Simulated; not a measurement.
```yaml
crystal:
  periodic: [false, false, false]
  atoms:
    - {symbol: F, position_ang: [-1.963915, 1.416463, 0.778704]}
    - {symbol: C, position_ang: [-2.895383, 0.886015, -0.029025]}
    - {symbol: F, position_ang: [-3.754264, 1.851495, -0.358408]}
    - {symbol: F, position_ang: [-3.555278, -0.030746, 0.683481]}
    - {symbol: C, position_ang: [-2.262195, 0.294732, -1.271357]}
    - {symbol: O, position_ang: [-1.346480, -0.708666, -0.932901]}
    - {symbol: Ge, position_ang: [0.327099, -0.375645, -0.536305]}
    - {symbol: F, position_ang: [1.311422, -1.423181, -1.466587]}
    - {symbol: O, position_ang: [0.698567, 1.259084, -1.042085]}
    - {symbol: C, position_ang: [1.914724, 1.622887, -1.636610]}
    - {symbol: C, position_ang: [2.987123, 1.863593, -0.593831]}
    - {symbol: F, position_ang: [2.656473, 2.835703, 0.254659]}
    - {symbol: F, position_ang: [3.210958, 0.757337, 0.126343]}
    - {symbol: F, position_ang: [4.132279, 2.206470, -1.191536]}
    - {symbol: O, position_ang: [0.637718, -0.615049, 1.162187]}
    - {symbol: C, position_ang: [-0.224474, -1.331076, 2.004151]}
    - {symbol: C, position_ang: [0.011007, -2.822853, 1.889520]}
    - {symbol: F, position_ang: [-0.842376, -3.481812, 2.678978]}
    - {symbol: F, position_ang: [-0.184280, -3.241483, 0.630506]}
    - {symbol: F, position_ang: [1.248427, -3.169544, 2.238360]}
    - {symbol: H, position_ang: [-3.057197, -0.152732, -1.872028]}
    - {symbol: H, position_ang: [-1.810510, 1.118114, -1.832680]}
    - {symbol: H, position_ang: [2.293711, 0.865222, -2.329084]}
    - {symbol: H, position_ang: [1.761799, 2.557479, -2.180419]}
    - {symbol: H, position_ang: [-1.281836, -1.148018, 1.792800]}
    - {symbol: H, position_ang: [-0.013136, -1.033788, 3.033176]}
basis:
  gaussian: {orbitals: cc-pVTZ-DK}
magnetization: {spin_polarized: true, initial_magnetization: 1}
hamiltonian: {xc: {name: SPW92}}
accuracy: high
output: {forces: true}
```

```sh
$ dft run in.yaml --threads 11 --pin off --events-out ev --progress --plain --max-ram 174080MiB --backend cuda --devices 0, --max-vram 75GiB
```

Shortened log:

```
Error: a molecule whose nuclei and cores have a total charge of 188 cannot have a net charge of 0 together with 1 unpaired electrons
```

(1) Something in this input is off. What?

## Answers

(1) The number of unpaired electrons doesn't fit the electron count. The input was rejected before any iteration.
